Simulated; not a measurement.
All-electron atom: Rb in [Kr] 5s1.

Method: scalar-relativistic Kohn-Sham, LDA (Slater exchange, VWN5 correlation), spin-polarised, spherical densities, finite nucleus; open shells are filled with parallel spins first (spin-orbit coupling, left out, can overturn this in heavy ions); Fermi nuclear charge, rms radius 4.2036 fm; computed with a radial shooting solver on a logarithmic mesh with Libxc functionals.

Energy parts (Ry):
| part | energy |
|---|---|
| total | -5955.27723 |
| kinetic | 6097.02333 |
| electron-nucleus | -14359.56621 |
| Hartree | 2501.43489 |
| exchange-correlation | -194.16924 |

Orbitals (lengths in bohr, moments of r in powers of bohr):
| orbital | occ. | eigenvalue (Ry) | <r^2> |
|---|---|---|---|
| 1s up | 1 | -1103.193 | 0.002193 |
| 1s down | 1 | -1103.192 | 0.002193 |
| 2s up | 1 | -147.3927 | 0.03739 |
| 2s down | 1 | -147.3923 | 0.03739 |
| 2p up | 3 | -130.7822 | 0.02947 |
| 2p down | 3 | -130.7818 | 0.02947 |
| 3s up | 1 | -21.82423 | 0.3008 |
| 3s down | 1 | -21.82354 | 0.3008 |
| 3p up | 3 | -16.49753 | 0.3156 |
| 3p down | 3 | -16.49680 | 0.3156 |
| 3d up | 5 | -7.65527 | 0.3389 |
| 3d down | 5 | -7.65446 | 0.3388 |
| 4s up | 1 | -2.34682 | 2.415 |
| 4s down | 1 | -2.34405 | 2.409 |
| 4p up | 3 | -1.17679 | 3.497 |
| 4p down | 3 | -1.17133 | 3.456 |
| 4d up | 0 | -0.00824 | 76.28 |
| 5s up | 1 | -0.18729 | 29.13 |
| 5s down | 0 | -0.14835 | 31.74 |
| 5p up | 0 | -0.06607 | 57.36 |
| 5p down | 0 | -0.04021 | 73.75 |

The highest occupied level is 5s up at -2.548 eV. Summed over all electrons, <r^2> = 60.95 bohr^2, which gives a Langevin (diamagnetic) susceptibility term of -48.3 x 10^-6 cm^3/mol. For comparison, the ionisation energy in NIST's Atomic Spectra Database is 4.177 eV (measured). In exact Kohn-Sham theory the highest level is minus the ionisation energy, but local and semilocal functionals leave it too shallow, through self-interaction and a potential that decays too fast; potentials with the right tail come closer. The spin density at the nucleus is 3.654 e/bohr^3 (1s 0.021, 2s 0.004, 3s -0.007, 4s -0.065, 5s 3.701). Spin moment in Bohr magnetons: 1. The density falls to 0.001 e/bohr^3 at r = 4.58 bohr. The electron density at the nucleus is 5.553e+04 e/bohr^3 (large components only).

Time and hardware: the run behind this took 0.18 s of wall time on one thread (processor not recorded).
